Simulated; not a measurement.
All-electron atom: Am12+ in [Hg] 5f1 6p2. Calculated with a radial shooting solver on a logarithmic mesh with Libxc functionals: Dirac Kohn-Sham, exchange-only PBE, spin-unpolarised, spherical densities, point nucleus; open shells fill j = l - 1/2 first.

Unscreened Slater integrals over Kohn-Sham orbitals (cm^-1). Large and small components are both included. Empty in this configuration: 5f7/2.

F0(5f5/2,5f5/2): 200900
F2(5f5/2,5f5/2): 104430
F4(5f5/2,5f5/2): 70047
F0(5f5/2,6p1/2): 168100
G2(5f5/2,6p1/2): 48804
F0(5f5/2,6s1/2): 175080
G3(5f5/2,6s1/2): 49402
F0(5f5/2,5d5/2): 219210
F2(5f5/2,5d5/2): 111740
F4(5f5/2,5d5/2): 74571
G1(5f5/2,5d5/2): 137530
G3(5f5/2,5d5/2): 86530
G5(5f5/2,5d5/2): 62360
F0(5f5/2,5f7/2): 199630
F2(5f5/2,5f7/2): 103800
F4(5f5/2,5f7/2): 69630
G2(5f5/2,5f7/2): 103640
G4(5f5/2,5f7/2): 69541
G6(5f5/2,5f7/2): 51783
F0(6p1/2,6p1/2): 151360
F0(6p1/2,6s1/2): 155720
G1(6p1/2,6s1/2): 108230
F0(6p1/2,5d5/2): 176880
G3(6p1/2,5d5/2): 25253
F0(6p1/2,5f7/2): 167470
G4(6p1/2,5f7/2): 38669
F0(6s1/2,6s1/2): 160670
F0(6s1/2,5d5/2): 185200
G2(6s1/2,5d5/2): 34259
F0(6s1/2,5f7/2): 174360
G3(6s1/2,5f7/2): 50443
F0(5d5/2,5d5/2): 244690
F2(5d5/2,5d5/2): 130200
F4(5d5/2,5d5/2): 89236
F0(5d5/2,5f7/2): 217480
F2(5d5/2,5f7/2): 110400
F4(5d5/2,5f7/2): 73520
G1(5d5/2,5f7/2): 135410
G3(5d5/2,5f7/2): 85138
G5(5d5/2,5f7/2): 61355
F0(5f7/2,5f7/2): 198390
F2(5f7/2,5f7/2): 103220
F4(5f7/2,5f7/2): 69261
F6(5f7/2,5f7/2): 51578

Cost: the run behind this needed 0.22 s of wall time on one thread (processor not recorded).
